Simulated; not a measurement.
All-electron atom: Md4+ in [Hg] 5f(up 6, down 6) 6p(up 2.75, down 2.25) (fractional occupations, a model configuration).

Method: scalar-relativistic Kohn-Sham, r2SCAN, spin-polarised, spherical densities, finite nucleus; meta-GGA in the generalised Kohn-Sham scheme; Fermi nuclear charge, rms radius 5.89 fm (estimated from 0.836 A^(1/3) + 0.57 fm); computed with a radial shooting solver on a logarithmic mesh with Libxc functionals.

Energy parts (eV):
part                       energy
total                  -968962.74
kinetic                1190658.79
electron-nucleus      -2495935.99
Hartree                 351537.73
exchange-correlation    -15223.27

Orbitals (lengths in bohr, moments of r in powers of bohr; r(max) is where P^2 peaks; r(90%) holds 90 % of the orbital's charge):
orbital,occ.,eigenvalue (eV),<1/r>,r(90%),r(max)
1s up,1,-146410.9,146.7,0.0221,0.006774
1s down,1,-146410.8,146.7,0.0221,0.006774
2s up,1,-28485.32,34.68,0.0777,0.04153
2s down,1,-28485.31,34.68,0.0777,0.04153
2p up,3,-22793.78,27.27,0.0779,0.03659
2p down,3,-22793.76,27.27,0.0779,0.03659
3s up,1,-7449.579,12.66,0.188,0.1184
3s down,1,-7449.570,12.66,0.188,0.1184
3p up,3,-5898.355,10.61,0.202,0.1236
3p down,3,-5898.344,10.61,0.202,0.1236
3d up,5,-4739.471,9.710,0.190,0.1017
3d down,5,-4739.457,9.710,0.190,0.1017
4s up,1,-2038.115,5.542,0.392,0.2626
4s down,1,-2038.083,5.542,0.392,0.2626
4p up,3,-1532.180,4.747,0.432,0.2852
4p down,3,-1532.150,4.747,0.432,0.2852
4d up,5,-1088.264,4.276,0.457,0.2877
4d down,5,-1088.230,4.276,0.457,0.2877
4f up,7,-642.9276,3.932,0.459,0.2462
4f down,7,-642.8945,3.932,0.459,0.2462
5s up,1,-505.5795,2.556,0.785,0.5345
5s down,1,-505.4888,2.556,0.785,0.5345
5p up,3,-343.8529,2.170,0.898,0.5987
5p down,3,-343.7938,2.169,0.898,0.5988
5d up,5,-190.7228,1.829,1.06,0.6656
5d down,5,-190.6547,1.829,1.06,0.6656
6s up,1,-107.7078,1.098,1.72,1.115
6s down,1,-107.1555,1.101,1.72,1.114
6p up,2.75,-68.5506,0.8656,2.13,1.344
6p down,2.25,-67.9069,0.8655,2.13,1.343
5f up,6,-50.5970,1.301,1.59,0.7970
5f down,6,-50.3844,1.304,1.59,0.7963

The highest occupied level is 5f down at -50.384 eV. The density falls to 0.001 e/bohr^3 at r = 3.12 bohr. The spin density at the nucleus is -18.87 e/bohr^3 (1s -2.49, 2s 1.32, 3s 2.02, 4s 1.23, 5s 3.99, 6s -24.95).

The calculation behind this took 0.41 s (wall time) on one thread (processor not recorded).
